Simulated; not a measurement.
Reactions of C2H7GaSi, SMILES `[SiH3][Ga]1[CH2][CH2]1`.

Program: an electronic-structure code. Geometries: PBE0-D4/def2-TZVP. ΔE: electronic, gas phase. CCSD(T)/CBS is the MP2 limit (def2-TZVPP, def2-QZVPP) plus CCSD(T) − MP2 in def2-TZVPP, frozen cores. This one scheme is used for every species. For Ga outer-core shells are correlated without core-valence functions, which leaves a few kJ/mol of doubt a bond. Scalar relativity is left out up to krypton. Each species was taken in one conformer, which may not be the lowest.

Q: Order these by ΔE at CCSD(T)/CBS, lowest first. (Estimate.)
A. `[SiH3][Ga]1[CH2][CH2]1` + `O[SiH]` → `[SiH]O[SiH3]` + `[CH2]1[CH2][GaH]1`
B. `[SiH3][Ga]1[CH2][CH2]1` + `C[O][Al]([OH])[F]` → `C[O][Al]([F])[O][SiH3]` + `[CH2]1[CH2][GaH]1`
C. `[SiH3][Ga]1[CH2][CH2]1` + `NC(O)(F)F` → `OC(F)(F)N[SiH3]` + `[CH2]1[CH2][GaH]1`
D. `[SiH3][Ga]1[CH2][CH2]1` + `CB(N)[SiH3]` → `CB(N)[SiH2][SiH3]` + `[CH2]1[CH2][GaH]1`

A: B (-7.5 kcal/mol), A (-4.2 kcal/mol), C (+6.9 kcal/mol), D (+16.1 kcal/mol).

Largest T1 diagnostic: 0.016, for `[SiH3][Ga]1[CH2][CH2]1`.

Wall times of runs on species here: PBE0-D4/def2-TZVP vibrational analysis (6 runs), 6 s to 4 min each. They ran on 2 to 4 threads of various AMD EPYC and Arm Neoverse processors (where recorded). Some shared hosts; development build.
